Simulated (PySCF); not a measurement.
## Calculated NMR parameters of CC(C)O[C@H](O[SiH3])[SiH2]Cl

```yaml
Formula: C4H13ClO2Si2
SMILES: CC(C)O[C@H](O[SiH3])[SiH2]Cl
Point_group_of_the_computed_structure: C1
Degrees_of_unsaturation: 0
Carbon_signals: 4
Proton_signals: 7
```

Atom-mapped SMILES (the numbers label the heavy atoms): `[CH3:1][CH:2]([CH3:3])[O:4][C@H:5]([O:6][SiH3:7])[SiH2:8][Cl:9]`. Each H is labelled by its parent atom. Ha(Si8) is pro-R; Hb(Si8) is pro-S.

Theory: GFN2-xTB structure, NMR shieldings at PBE0/pcSseg-1/GIAO, in PySCF (non-relativistic, no solvent model, single conformer, fast rotation and ring inversion assumed for equivalent nuclei).

Scale: 1H and 13C and 29Si against TMS; 17O against H2O (reference shieldings calculated alike).

| carbon | δC, type | δH (multiplicity) | HMBC from (2–3 bonds) | span of the C tensor (ppm) |
| --- | --- | --- | --- | --- |
| C1 | 28.0, CH3 | 1.49 (d) | H(C2), H(C3) | 44 |
| C2 | 84.4, CH | 3.47 (m) | H(C5), H(C1), H(C3) | 86 |
| C3 | 26.0, CH3 | 1.30 (d) | H(C2), H(C1) | 44 |
| C5 | 105.9, CH | 4.83 (m) | Ha(Si8), H(Si7), Hb(Si8), H(C2) | 34 |

Other nuclei:
```csv
atoms,nucleus,environment,δ (ppm),σ (ppm)
Ha(Si8),1H,"hydrogen on a silicon bonded to C, Cl",4.99,26.72
H(Si7),1H,hydrogen on a silicon bonded to O,4.91,26.81
Hb(Si8),1H,"hydrogen on a silicon bonded to C, Cl",4.77,26.95
Si8,29Si,"silicon bonded to C, Cl, 2 H",-27.7,376.8
Si7,29Si,"silicon bonded to O, 3 H",-42.6,391.8
O4,17O,ether oxygen,125.7,210.3
O6,17O,"oxygen bonded to C, Si",56.4,279.7
```

Carbon types of the structure: 2 × CH, 2 × CH3, leaving 5 H on heteroatoms. δC 105.9: sp3 carbon bearing two oxygens; 2 electronegative neighbours deshield it. δC 84.4: sp3 CH bonded to O; the inductive effect lowers its shielding. δC 28.0, 26.0: methyl carbon; aliphatic region, no heteroatom directly attached. δH 4.83: hydrogen on an sp3 carbon bearing two oxygens; its carbon carries O, which withdraws density. δH 3.47: hydrogen on an sp3 CH bonded to O; its carbon carries O, an electronegative neighbour.

Shifts are as computed. Against solution values, carbons near 30 ppm lie about +3 ppm off and those near 130 ppm about +5 ppm. Of 1211 compounds with measured shifts, 218 miss one by over three times the rms of a fit or turn the order of signals round; such compounds aren't used in these exercises. Experimental scales use liquid or dissolved standards, which lie at an offset from isolated H2O (liquid H2O: subtract about 36 ppm). Multiplicities follow the n + 1 count of equivalent neighbours, as no J values were calculated; m marks all less simple cases, F and P coupling included.

Time and hardware: the PBE0/pcSseg-1 NMR shielding run behind this (22 atoms in its input) took 1.8 min (wall time) on one thread of Intel Xeon at 2.7 GHz, with a peak memory of 1.1 GiB. The host was shared with other jobs, which can slow a run.
